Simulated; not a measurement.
The numbers below are computed, except where a source is named.
Es32+, configuration [Kr] 4d10 4f14 5s2 5p5 (the NIST ground configuration). Code: a radial shooting solver on a logarithmic mesh with Libxc functionals. Model: non-relativistic Kohn-Sham, LDA (Slater exchange, Perdew-Wang correlation), spin-unpolarised, spherical densities, point nucleus; relativity is left out, which matters for an element this heavy.

X-ray form factor f0, the Fourier transform of the density (f0(0) = 67):

| sin(theta)/lambda (1/angstrom) | f0 (electrons) |
|---|---|
| 0.05 | 66.871 |
| 0.1 | 66.488 |
| 0.15 | 65.860 |
| 0.2 | 64.998 |
| 0.25 | 63.923 |
| 0.3 | 62.657 |
| 0.4 | 59.648 |
| 0.5 | 56.190 |
| 0.6 | 52.495 |
| 0.8 | 45.099 |
| 1 | 38.420 |
| 1.25 | 31.501 |
| 1.5 | 26.024 |
| 2 | 18.500 |

Time and hardware: the run behind this took 0.09 s of wall time on one thread (processor not recorded).
